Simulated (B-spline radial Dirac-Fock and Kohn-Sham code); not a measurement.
# Neutral einsteinium: differential elastic cross section for electrons at 126 keV

These are calculated numbers from a B-spline atomic structure program; the model is relativistic (Dirac) partial waves in the static field of the Dirac-Fock atom with Furness-McCarthy exchange, without polarisation or absorption potentials.

```tsv
θ (°)	dσ/dΩ (a₀²/sr)	Sherman function
5	2.63	0.000
10	0.276	0.000
15	0.0705	0.001
20	0.0252	0.006
25	0.0113	0.017
30	0.00590	0.034
35	0.00343	0.052
40	0.00217	0.068
45	0.00148	0.075
50	0.00108	0.069
55	0.000825	0.050
60	0.000656	0.016
65	0.000539	-0.029
70	0.000453	-0.083
75	0.000388	-0.143
80	0.000338	-0.207
85	0.000298	-0.272
90	0.000266	-0.335
95	0.000239	-0.394
100	0.000217	-0.449
105	0.000198	-0.496
110	0.000182	-0.534
115	0.000169	-0.563
120	0.000158	-0.581
125	0.000148	-0.587
130	0.000140	-0.582
135	0.000134	-0.564
140	0.000128	-0.535
145	0.000123	-0.495
150	0.000119	-0.445
155	0.000116	-0.385
160	0.000113	-0.318
165	0.000112	-0.244
170	0.000110	-0.166
175	0.000109	-0.084
```

The total elastic cross section is 0.943 a₀², the first transport cross section 0.00547 a₀² and the second, weighted with (3/2) sin²θ, 0.0115 a₀². The mean deflection is ⟨1 − cos θ⟩ = 0.00580, and 0.11 % of the collisions scatter beyond 90°.

Phase shifts modulo π (rad) for κ = −1 to −5: -1.351, 0.402, -0.249, -0.664, -0.963.
